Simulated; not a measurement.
Consider the substitution at a C–B bond: `FB(S)[CH2][GeH3]` + `BO` → `BO[CH2][GeH3]` + `FBS`.

Calculated with an electronic-structure code (gas phase, PBE0-D4/def2-TZVP geometries, no zero-point term in ΔE). CCSD(T)/CBS is the MP2 limit (def2-TZVPP, def2-QZVPP) plus CCSD(T) − MP2 in def2-TZVPP, frozen cores. This one scheme is used for every species. Functionals use def2-TZVPP. B3LYP here is the variant with VWN-RPA as its local correlation; programs differ in this. For Ge outer-core shells are correlated without core-valence functions, which leaves a few kJ/mol of doubt a bond. Scalar relativity is left out up to krypton. Each species was taken in one conformer, which may not be the lowest.

(1) Is it downhill or uphill in electronic energy at CCSD(T)/CBS, and by how much? (Best estimate.)

(2) What do these levels give: B3LYP-D4, ωB97X-V, CCSD(T)/def2-TZVPP, MP2/def2-QZVPP, SCS-MP2/def2-QZVPP, MP2/CBS(def2)? (Estimate.)

Largest T1 diagnostic among the species: 0.014.

Results:

(1) The program gave: Uphill: ΔE = +126.1 kJ/mol.

(2) Computed: B3LYP-D4 117.5, ωB97X-V 119.8, CCSD(T)/def2-TZVPP 124.4, MP2/def2-QZVPP 133.6, SCS-MP2/def2-QZVPP 125.0, MP2/CBS(def2) 134.7 kJ/mol.

The D4 term adds +4.7 kJ/mol with B3LYP and +2.7 kJ/mol with PBE0; it sums over pairs of atoms, weighted by their polarisabilities, and B3LYP, whose exchange is more repulsive, gets the larger term. From PBE to PBE0 (25 % exact exchange), in def2-TZVPP and without D4, ΔE moves by +5.9 kJ/mol. In def2-TZVPP, CCSD(T) changes the Hartree–Fock value by +9.6 kJ/mol (the triples alone add +0.5 kJ/mol) and MP2 changes it by +18.2 kJ/mol.

Wall-clock times of runs on species here (5 to 11 atoms): PBE0-D4/def2-TZVPP single point (4 runs), 0.65 to 7 s each on 2 to 4 threads; wB97X-V/def2-TZVPP single point (4 runs), 1.8 to 18 s each on 2 to 4 threads; MP2/def2-QZVPP single point (2 runs), 35 to 53 s each on 4 threads; CCSD(T)/def2-QZVPP single point (2 runs), 37 s to 3.1 min each on 2 threads. They ran on Arm Neoverse N1 or Arm Neoverse V1 (where recorded). Some hosts were shared, and the program was a development build.
